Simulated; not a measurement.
Ag(pzH)I (C₃H₄AgIN₂). The state is a singlet with charge 0. Geometry PBE-D4/def2-SVP, basis def2-TZVP.

```xyz
11

Ag   -1.885   -1.732    0.760
C    -0.514    1.052    0.013
C     0.724    1.587   -0.409
C     1.573    0.487   -0.513
I    -3.582   -3.528    1.477
N    -0.427   -0.283    0.157
N     0.842   -0.603   -0.165
H    -1.461    1.563    0.219
H     0.967    2.634   -0.611
H     2.626    0.401   -0.803
H     1.138   -1.580   -0.126
```

| run | HOMO (eV) | LUMO (eV) |
| --- | --- | --- |
| A | -5.00 | -2.15 |
| B | -6.16 | -1.16 |
| C | -5.99 | -1.23 |
| D | -5.22 | -2.02 |

In the def2 sets Ag, I take a core potential; there is no spin–orbit coupling. Another isomer (singlet) lies 0.19 eV lower at PBE0-D4/def2-TZVP; other spin states weren't run for this one.

Q: The runs used PBE, PBE0, r2SCAN, r2SCAN0. Estimate which is which.

A: A PBE (0 % exact exchange); B r2SCAN0 (25 % exact exchange); C PBE0 (25 % exact exchange); D r2SCAN (0 % exact exchange). Exact exchange lowers occupied and raises empty levels; among semilocal functionals meta-GGAs tend to open the gap a little, and such runs are hard to tell apart. The gap grows from 2.85 eV (PBE) to 5.00 eV (r2SCAN0).

Timing: 4 timed runs behind this (inputs of 11 atoms) took 2.4 to 4.1 s of wall time each, on 4 threads of Intel Xeon 6975P-C. Of these: PBE-D4/def2-TZVP single point, 2.4 s; PBE0-D4/def2-TZVP single point, 3.2 s. This isn't a like-for-like benchmark. The hosts were shared, and the program was a development build.
